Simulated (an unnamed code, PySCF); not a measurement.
Species: CHO (charge 0, doublet). 
Coordinates optimised at B3LYP-D3(BJ)/def2-TZVP (unnamed code):
SMILES: [CH][O]
```xyz
3

C     -0.0532    -0.0464    -0.5816
O     -0.0624     0.0024     0.5892
H      0.8184     0.2590    -1.2239
```
Charge 0, spin multiplicity 2.

Wanted: vertical ionisation energy (to the singlet state of charge +1; each state is the SCF solution reached for its spin; for the singlet the Hartree-Fock reference is unstable and T1 is 0.023), in eV. Correlated levels leave the core frozen unless marked. UHF or UKS for open shells. No spin-orbit coupling. Non-relativistic. Basis-set limits of correlation are two-point, X^-3; Hartree-Fock from the larger set. The bracket is a focal-point correction in the basis named.

| level | program | vertical ionisation energy (eV) | minus last row |
|---|---|---|---|
| HF/def2-SVPD | unnamed code | 9.60 | 0.33 |
| HF/def2-QZVPPD | unnamed code | 9.54 | 0.27 |
| PBE/def2-TZVPD | unnamed code | 9.45 | 0.18 |
| MP2/aug-cc-pVTZ | unnamed code | 8.97 | -0.30 |
| MP2/CBS(aug-cc-pVTZ,aug-cc-pVQZ) | unnamed code | 9.04 | -0.23 |
| RI-MP2/CBS(def2-TZVPPD,def2-QZVPPD) | unnamed code | 9.03 | -0.24 |
| SCS-MP2/aug-cc-pVQZ | unnamed code | 8.99 | -0.28 |
| CCSD/def2-SVPD | unnamed code | 9.16 | -0.11 |
| CCSD(T)/aug-cc-pVDZ | unnamed code | 9.04 | -0.23 |
| CCSD(T)/def2-SVPD | unnamed code | 9.05 | -0.22 |
| CCSD(T)/aug-cc-pVTZ | unnamed code | 9.20 | -0.07 |
| CCSD(T)/def2-QZVPPD | unnamed code | 9.23 | -0.04 |
| RI-MP2/CBS(def2-TZVPPD,def2-QZVPPD)+[CCSD(T)-MP2]/def2-TZVPPD | unnamed code | 9.25 | -0.02 |
| RI-MP2/CBS(aug-cc-pVTZ,aug-cc-pVQZ)+[CCSD(T)-MP2]/aug-cc-pVQZ | unnamed code | 9.27 | 0.00 |
| CCSD(T)/CBS(aug-cc-pVTZ,aug-cc-pVQZ) | unnamed code | 9.27 | 0.00 |

For comparison, minus the highest occupied orbital energy (PySCF): 7.67 eV at M06-2X/def2-TZVPD, 5.12 eV at TPSS/def2-TZVPD, 10.67 eV at HF/def2-TZVPD.
